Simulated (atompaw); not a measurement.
## Pseudopotential generation for lanthanum (La): PAW (atompaw), PBE, scalar-relativistic.

| Item | Value |
| --- | --- |
| Element | La (Z = 57) |
| Generator | atompaw 4.2.0.5 |
| Type | PAW |
| Functional | PBE |
| Relativity | scalar-relativistic |
| Frozen core | [Kr] 4d10 |
| Valence charge | 11 |
| Reference configuration | 4f0 5s2 5p6 5d2 6s1 6p0 |
| Partial waves | 5s (bound): rc 2.20 bohr; 6s (bound): rc 2.35 bohr; 5p (bound): rc 2.15 bohr; 6p (bound, empty): rc 3.00 bohr; 5d (bound): rc 3.00 bohr; 5d channel at 1.15 Ry: rc 3.00 bohr; 4f (bound, empty): rc 0.85 bohr; 4f channel at 0.4 Ry: rc 0.85 bohr |
| Local potential | troulliermartins scheme with l = 4 at 0.5 Ry, radius 2.35 bohr |
| Core correction | smooth core density matched at 2.15 bohr |
| Augmentation charge | sinc compensation charge, radius 2.60 bohr; PAW radius 3.00 bohr; waves and projectors: custom polynom vanderbiltortho |

All-electron outer shells of the reference configuration (PBE, scalar-relativistic, ld1.x):

| shell | level (eV) | outermost node (bohr) | outermost maximum (bohr) |
| --- | --- | --- | --- |
| 4p | -198.33 | 0.34 | 0.63 |
| 4d | -102.18 | 0.32 | 0.68 |
| 5s | -37.33 | 0.77 | 1.41 |
| 5p | -20.93 | 0.83 | 1.60 |
| 6s | -3.13 | 1.87 | 3.93 |
| 4f | -2.74 | – | 0.75 |
| 5d | -2.14 | 0.95 | 2.27 |
| 6p | -1.05 | 2.24 | 5.31 |

**Question.** Does the generator finish with these settings?

**Answer.** Yes, a potential is produced.

**Question.** Estimate the cutoffs (Ry, on a coarse ladder) from which the occupation-weighted sum of valence levels, in a spherical-Bessel basis at the reference potential, stays within 10 and 1 mRy of its value at 400 Ry.

**Answer.** 12 Ry and 21 Ry. The cutoffs count occupied waves only; the empty 4f level needs 160 Ry at the loose tolerance.

**Question.** Does the potential have ghost states?

**Answer.** No extra level below or beside the all-electron valence levels (s, p, d, f tested).

**Question.** Is the overlap operator S = 1 + Σ q|β⟩⟨β| positive definite (Bessel basis up to 400 Ry)?

**Answer.** Yes: its lowest eigenvalue is 0.14 (s channel).

Timing: the atompaw run behind this needed 23 s on one thread (processor not recorded).
